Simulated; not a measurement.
Gas-phase electronic energies from the program, PBE0-D4/def2-TZVP geometries. CBS: MP2 limit from def2 TZ/QZ plus the TZ coupled-cluster correction, frozen cores. def2 core potentials past Kr. For I, Sn outer-core shells are correlated without core-valence functions, which leaves a few kJ/mol of doubt a bond. Each species was taken in one conformer, which may not be the lowest. Close contacts that the SMILES don't draw, and that count in the energies: H···B 1.43 Å in `IB1BC1`.

`[NH2][SnH2][Cl]` + `IB1BC1` → `[Cl][SnH2][I]` + `NB1BC1`  (redistribution)

| species | CCSD(T)/CBS(def2) energy (Eh) |
| --- | --- |
| `[NH2][SnH2][Cl]` | -730.95470 |
| `IB1BC1` | -386.83473 |
| `[Cl][SnH2][I]` | -972.52417 |
| `NB1BC1` | -145.31902 |

(1) Work out ΔE.

Largest T1 diagnostic among the species: 0.013.

## Answers

(1) ΔE = (-972.52417) + (-145.31902) − (-730.95470) − (-386.83473) = -0.05376 Eh = -33.7 kcal/mol.

From PBE to PBE0 (25 % exact exchange), in def2-TZVPP and without D4, ΔE moves by −1.0 kcal/mol. In def2-TZVPP, CCSD(T) changes the Hartree–Fock value by +9.7 kcal/mol (the triples alone add +1.5 kcal/mol) and MP2 changes it by +11.5 kcal/mol.

Wall times of runs on species here (5 to 9 atoms): PBE0-D4/def2-TZVPP single point (4 runs), 2.1 to 3.2 s each; PBE0-D4/def2-TZVP vibrational analysis (3 runs), 56 to 94 s each. They ran on 2 threads of various AMD EPYC and Arm Neoverse processors (where recorded). Some hosts were shared, so the times are rough. The program was a development build.
